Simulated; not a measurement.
Values are calculated unless marked as measured or tabulated.
N II, 6 electrons, occupied as [He] 2s2 2p2 (the NIST ground configuration). Level of theory: scalar-relativistic Kohn-Sham, PW91, spin-polarised, spherical densities, point nucleus; open shells are filled with parallel spins first (a radial shooting solver on a logarithmic mesh with Libxc functionals).

Local quantities along the radius. ELF = 1/(1 + alpha^2) is the electron localisation function; alpha = (tau - tau_W)/tau_unif compares the Pauli kinetic energy density with that of the uniform gas (summed over spins); 4 pi r^2 rho is in e/bohr; r v_xc is r times the local exchange-correlation potential of spin up (hartree bohr); -r V(r) is the screened charge that the Kohn-Sham potential of spin up presents (atomic units). tau is taken from the large components.

| r (bohr) | ELF | alpha | 4 pi r^2 rho | r v_xc | -r V(r) |
|---|---|---|---|---|---|
| 0.01209 | 1.000 | 0.001941 | 0.3256 | -0.1027 | 6.889 |
| 0.01489 | 1.000 | 0.002046 | 0.4743 | -0.1174 | 6.855 |
| 0.01833 | 1.000 | 0.002184 | 0.6847 | -0.1349 | 6.812 |
| 0.02257 | 1.000 | 0.002370 | 0.9775 | -0.1558 | 6.760 |
| 0.02779 | 1.000 | 0.002623 | 1.377 | -0.1803 | 6.695 |
| 0.03421 | 1.000 | 0.002977 | 1.906 | -0.2087 | 6.616 |
| 0.04212 | 1.000 | 0.003484 | 2.586 | -0.2413 | 6.519 |
| 0.05186 | 1.000 | 0.004237 | 3.420 | -0.2778 | 6.402 |
| 0.06386 | 1.000 | 0.005405 | 4.386 | -0.3179 | 6.260 |
| 0.07862 | 1.000 | 0.007319 | 5.415 | -0.3604 | 6.093 |
| 0.0968 | 1.000 | 0.01067 | 6.384 | -0.4034 | 5.899 |
| 0.1192 | 1.000 | 0.01702 | 7.115 | -0.4442 | 5.677 |
| 0.1467 | 0.999 | 0.03029 | 7.406 | -0.4791 | 5.429 |
| 0.1807 | 0.996 | 0.06141 | 7.102 | -0.5038 | 5.157 |
| 0.2207 | 0.981 | 0.1390 | 6.228 | -0.5143 | 4.876 |
| 0.2717 | 0.877 | 0.3739 | 4.897 | -0.5107 | 4.564 |
| 0.3345 | 0.464 | 1.075 | 3.514 | -0.4977 | 4.236 |
| 0.4118 | 0.136 | 2.522 | 2.515 | -0.4758 | 3.881 |
| 0.5071 | 0.101 | 2.983 | 2.175 | -0.4646 | 3.512 |
| 0.6243 | 0.288 | 1.572 | 2.436 | -0.5925 | 3.253 |
| 0.7686 | 0.684 | 0.6794 | 2.929 | -0.6980 | 2.957 |
| 0.9464 | 0.858 | 0.4064 | 3.185 | -0.7731 | 2.644 |
| 1.165 | 0.895 | 0.3422 | 2.923 | -0.8045 | 2.342 |
| 1.435 | 0.883 | 0.3648 | 2.199 | -0.7851 | 2.072 |
| 1.766 | 0.818 | 0.4724 | 1.327 | -0.7082 | 1.837 |
| 2.175 | 0.645 | 0.7417 | 0.6248 | -0.5741 | 1.621 |
| 2.677 | 0.333 | 1.417 | 0.2243 | -0.4417 | 1.455 |
| 3.297 | 0.085 | 3.291 | 0.05980 | -0.4612 | 1.464 |
| 4.059 | 0.011 | 9.571 | 0.01093 | -0.4341 | 1.435 |
| 4.997 | 0.001 | 37.88 | 0.001201 | -0.05935 | 1.059 |

On this mesh the ELF has minima near r = 0.46 bohr, which separate the shells, and maxima near 1.2 (0.90).

Cost: the run behind this took 0.14 s of wall time on one thread (processor not recorded).
